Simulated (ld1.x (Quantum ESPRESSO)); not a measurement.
## uranium (U): one change to a TM potential, before and after

U (Z = 92), norm-conserving Troullier–Martins (Kleinman–Bylander form), made with ld1.x (Quantum ESPRESSO) 7.5 (PBE, scalar-relativistic). Core [Xe] 4f14 5d10, reference 5f2 6s2 6p6 6d2 7s2 7p0. Waves: 6p (bound): rc 1.95 bohr; 6d (bound): rc 3.60 bohr; 5f (bound): rc 1.55 bohr; 6s (bound): rc 1.50 bohr. Local part: the s channel. Core correction: none.

Occupied shells without a wave of their own: 7s. They enter only through the test configuration that unscreens the potential.

Change: wave 5f (bound): rc 1.55 bohr becomes 5f (bound): rc 1.84 bohr.

Cutoffs: the cutoffs (Ry, on a coarse ladder) from which the occupation-weighted sum of valence levels, in a spherical-Bessel basis at the reference potential, stays within 10 and 1 mRy of its value at 400 Ry; they do not see the model core or the augmentation charge, which bear on the density cutoff. Errors are all-electron minus pseudo energies relative to the spin-unpolarised reference configuration.

Q: How do hardness, ghosts and transferability respond?

A: The potential gets softer (100 Ry and 110 Ry → 80 Ry and 100 Ry); of the 7 tests that both files solve, the error grows in 0 and shrinks in 2 by more than 15 % and 0.3 meV (median size 155.7 → 133.8 meV); neither file shows a bound ghost. A larger radius leaves more room for a smooth pseudo-wave, so fewer plane waves are needed.

```csv
quantity,base,changed
"cutoff, loose",100 Ry,80 Ry
"cutoff, tight",110 Ry,100 Ry
loose cutoff by channel (10 mRy a level),"p 25 Ry, d 8 Ry, f 90 Ry, s 50 Ry","p 25 Ry, d 8 Ry, f 80 Ry, s 50 Ry"
bound ghosts,none,none
"largest miss of a reference level, eV",0.08,0.08
"error for 5f3 6s2 6p6 6d1 7s2 7p0, meV [ΔE -2.15 eV]",-76,-54
"error for 5f3 6s2 6p6 6d1 7s1 7p0, meV [ΔE 4.55 eV]",-156,-134
"error for 5f3 6s2 6p6 6d1 7s0 7p0, meV [ΔE 16.60 eV]",-282,-260
"error for 5f3 6s2 6p6 6d1 7s1 7p1, meV [ΔE 1.03 eV]",-128,-106
"error for 5f2 6s2 6p6 6d0 7s0 7p0, meV [ΔE 67.42 eV]",-452,-452
"error for 5f3 6s2 6p6 6d1 7s0 7p2, meV [ΔE 4.40 eV]",-185,-164
"error for 5f2 6s2 6p6 6d1 7s2 7p0, meV [ΔE 6.34 eV]",-4.6,-4.5
s: phases at 3.89 bohr within 0.05 rad from the reference energy up to (Ry; the scan ends near 5),-0.5,-0.5
p: phases at 3.89 bohr within 0.05 rad from the reference energy up to (Ry; the scan ends near 5),2.9,2.9
d: phases at 3.89 bohr within 0.05 rad from the reference energy up to (Ry; the scan ends near 5),1.1,1.1
f: phases at 3.89 bohr within 0.05 rad from the reference energy up to (Ry; the scan ends near 5),3.3,3.2
```

Base: The 7s level has no wave, so the channel is fitted at the deeper level alone: the likely source of the large errors. Changed file: The 7s level has no wave, so the channel is fitted at the deeper level alone: the likely source of the large errors.

Timing: of two timed runs behind this, the shorter needed 4 s of wall time and the longer 4.1 s, on one thread (processor not recorded).
